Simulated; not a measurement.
Bond length: PBE against PBE0 for 8 species with C–C bonds (Å; each level at its own relaxed geometries; where no basis is named, def2-SVP; DFT functionals carry a dispersion term only where D3 is named).

```csv
species,quantity,PBE,PBE0,PBE − PBE0
"Si(OEt)4, singlet",mean C–C bond,1.521,1.512,+0.009
"Al(Et)3, singlet",mean C–C bond,1.537,1.529,+0.009
"Si(Me)(OEt)2H, singlet",mean C–C bond,1.521,1.511,+0.009
"Al(OEt)3, singlet",mean C–C bond,1.526,1.516,+0.009
"Al(OiPr)3, singlet",mean C–C bond,1.531,1.521,+0.010
"Al(Me)2(OiPr), singlet",mean C–C bond,1.531,1.521,+0.010
"Si(Me)3(Vi), singlet",mean C–C bond,1.349,1.338,+0.010
"Si(Vi)(OMe)3, singlet",mean C–C bond,1.349,1.339,+0.011
```

Over these rows PBE lies above PBE0 in 8 and below it in 0. Mean signed difference +0.010 Å (median +0.009), mean absolute 0.010 Å. Range: +0.009 (Si(OEt)4, singlet) to +0.011 (Si(Vi)(OMe)3, singlet); nearest: Si(OEt)4, singlet; Al(Et)3, singlet; Si(Me)(OEt)2H, singlet; Al(OEt)3, singlet.

PBE0 is itself an approximate functional, so these are differences between two approximations. How the rows were picked: each rests on the lowest structure that PBE0 found for a species, here main-group singlets alone whose bonds of this kind lie within 0.06 Å of each other, and only if it has the bonds drawn (isomer and cluster sets apart). 9 such values of this class stand on points that pass the checks (modes over 15 cm⁻¹, clear bonding, no singlet with degenerate open orbitals and, where defined, T1 under 0.022 for singlets or 0.03 for open shells and <S²> within 0.1 of the pure value); species with a large T1 in CCSD(T) are not taken. For 8 of them PBE reaches like points (same bonds, angles within 12°, torsions within 30°, angle sums at three-coordinate atoms within 8°) that pass too; the other 1 are left out, so the spread may be understated. All of them are shown. Differences are taken before rounding.
